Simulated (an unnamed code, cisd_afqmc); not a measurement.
System: CH4Cl, charge 0, doublet.
wB97X-D3(BJ)/def2-SVP geometry:
```
C
H 1 1.0966
H 1 1.0966 2 114.55
H 1 1.3642 2 103.93 3 -112.70
H 4 0.9378 2 146.78 1 -179.85
Cl 1 1.7390 2 112.51 3 130.15
```
Charge 0, spin multiplicity 2.

Total energies in cc-pV(T+d)Z, 15 correlated electrons, 6 frozen orbitals. UHF or UKS for unpaired electrons; spin-orbit terms are left out. Cores are frozen in correlated methods. No relativity. AFQMC/CISD: phaseless, guided by CISD from CCSD amplitudes; bars are statistical, one sigma. Outlying blocks are dropped, and bars are widened where a walk drifts. Over all cases where full CI ran beside it in this data, AFQMC minus full CI had a median of +0.1 mEh and passed +0.4 mEh in a tenth of the cases. The UHF reference of CH4Cl (saddle point or complex, doublet) is spin-contaminated (<S^2> up to 0.04 over the pure value in the sets run).

```csv
method,program,energy (Eh),minus AFQMC/CISD (mEh)
HF,unnamed code,-499.61050,437.7 ± 0.3
MP2,unnamed code,-499.99331,54.9 ± 0.3
CCSD,unnamed code,-500.03074,17.5 ± 0.3
CCSD(T),unnamed code,-500.04737,0.8 ± 0.3
AFQMC/CISD,cisd_afqmc,-500.0482 ± 0.0003,0.0
```

The unnamed code is a program for electronic structure.
